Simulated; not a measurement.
Consider the cleavage of the P–B bond: `C#CBP` + `NCS` → `NCSP` + `BC#C`.

Calculated with an electronic-structure code (gas phase, PBE0-D4/def2-TZVP geometries, no zero-point term in ΔE). CCSD(T)/CBS is the MP2 limit (def2-TZVPP, def2-QZVPP) plus CCSD(T) − MP2 in def2-TZVPP, frozen cores. Functionals use def2-TZVPP. Each species was taken in one conformer, which may not be the lowest.

(1) Is it downhill or uphill in electronic energy at CCSD(T)/CBS, and by how much? (Best estimate.)

(2) What do these levels give: LDA (SPW92), revPBE-D4, PBE, r2SCANh, SCS-MP2/def2-QZVPP, CCSD/CBS(def2)? (Estimate.)

Largest T1 diagnostic among the species: 0.017.

Results:

(1) The calculation gave: Uphill: ΔE = +4.2 kJ/mol.

(2) The calculation gave: LDA (SPW92) 11.6, revPBE-D4 0.9, PBE 6.9, r2SCANh 4.8, SCS-MP2/def2-QZVPP 0.6, CCSD/CBS(def2) 5.0 kJ/mol.

The D4 term adds −4.3 kJ/mol with B3LYP and −2.2 kJ/mol with PBE0; it sums over pairs of atoms, weighted by their polarisabilities, and B3LYP, whose exchange is more repulsive, gets the larger term. At CCSD(T), def2-SVP lies +16.1 kJ/mol from the extrapolated value and def2-TZVPP +3.8 kJ/mol. Leaving LDA and LC-ωPBE aside and taking each functional with its dispersion term where it has one, the values, not all of them listed here, spread over 9.3 kJ/mol, from BLYP-D4 to B97M-V. LDA lies +4.6 kJ/mol from PBE without D4.

B3LYP here is the variant with VWN-RPA as its local correlation; programs differ in this.

Wall-clock times of runs on species here (6 to 10 atoms): CCSD(T)/def2-SVP single point (4 runs), 0.85 to 4.5 s each; PBE0-D4/def2-TZVPP single point (4 runs), 1.4 to 4.5 s each; MP2/def2-QZVPP single point (4 runs), 11 s to 19 min each; PBE0-D4/def2-TZVP vibrational analysis (3 runs), 53 s to 3.3 min each. They ran on 2 threads of Arm Neoverse V1 or Arm Neoverse V2 (where recorded). Some hosts were shared, and the program was a development build.
